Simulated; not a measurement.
Mean radius of the outermost occupied orbital (bohr) across the periodic table, ions of charge +4 in their NIST ground configurations, period by period with the f blocks last; some elements are not shown. All-electron calculation, Dirac Kohn-Sham, BLYP, spin-unpolarised, spherical densities, finite nucleus; open shells fill j = l - 1/2 first; Fermi nuclear charge, rms radius of each element as measured or else 0.836 A^(1/3) + 0.57 fm. Program: a radial shooting solver on a logarithmic mesh with Libxc functionals.

C 0.268(1s)  N 1.05(2s)  O 0.931(2s)  F 0.839(2s)  Ne 0.764(2s)
Mg 0.649(2s)  Al 0.604(2s)  Si 0.565(2s)  P 1.60(3s)  S 1.47(3s)  Cl 1.44(3p)  Ar 1.33(3p)
K 1.24(3p)  Ca 1.16(3p)  Sc 1.09(3p)  Ti 1.03(3p)  V 1.08(3d)  Cr 1.02(3d)  Mn 0.969(3d)  Fe 0.922(3d)  Co 0.882(3d)  Ni 0.843(3d)  Cu 0.808(3d)  Zn 0.776(3d)  Ga 0.747(3d)  Ge 0.720(3d)  As 1.68(4s)  Se 1.59(4s)  Br 1.68(4p)  Kr 1.59(4p)
Rb 1.53(4p)  Sr 1.45(4p)  Zr 1.33(4p)  Nb 1.61(4d)  Mo 1.52(4d)  Tc 1.44(4d)  Ru 1.37(4d)  Rh 1.32(4d)  Pd 1.26(4d)  Ag 1.21(4d)  Cd 1.16(4d)  In 1.12(4d)  Sn 1.08(4d)  Sb 1.96(5s)  Te 1.87(5s)  I 2.00(5p)  Xe 1.90(5p)
Cs 1.88(5p)  Ba 1.80(5p)  Lu 1.35(5p)  Hf 1.34(5p)  Ta 1.73(5d)  W 1.65(5d)  Re 1.59(5d)  Os 1.53(5d)  Ir 1.51(5d)  Pt 1.46(5d)  Au 1.41(5d)  Hg 1.36(5d)  Tl 1.32(5d)  Pb 1.28(5d)  Bi 1.96(6s)  Po 1.89(6s)  At 2.05(6p)  Rn 1.97(6p)
Fr 2.08(6p)  Ra 2.00(6p)  Lr 1.51(6p)  Rf 1.50(6p)  Db 1.92(6d)  Sg 1.85(6d)  Bh 1.79(6d)  Hs 1.73(6d)
La 1.73(5p)  Ce 1.67(5p)  Pr 1.63(5p)  Nd 1.60(5p)  Pm 1.57(5p)  Sm 1.55(5p)  Eu 1.52(5p)  Gd 1.50(5p)  Tb 1.48(5p)  Dy 1.45(5p)  Ho 1.43(5p)  Er 1.41(5p)  Tm 1.39(5p)  Yb 1.37(5p)
Ac 1.93(6p)  Th 1.87(6p)  Pa 1.83(6p)  U 1.79(6p)  Np 1.76(6p)  Pu 1.73(6p)  Am 1.70(6p)  Cm 1.67(6p)  Bk 1.64(6p)  Cf 1.62(6p)  Es 1.60(6p)  Fm 1.57(6p)  Md 1.55(6p)  No 1.53(6p)

Time and hardware: 101 timed runs behind this took 0.04 to 5.1 s of wall time each (median 0.18 s), on one thread (processor not recorded).
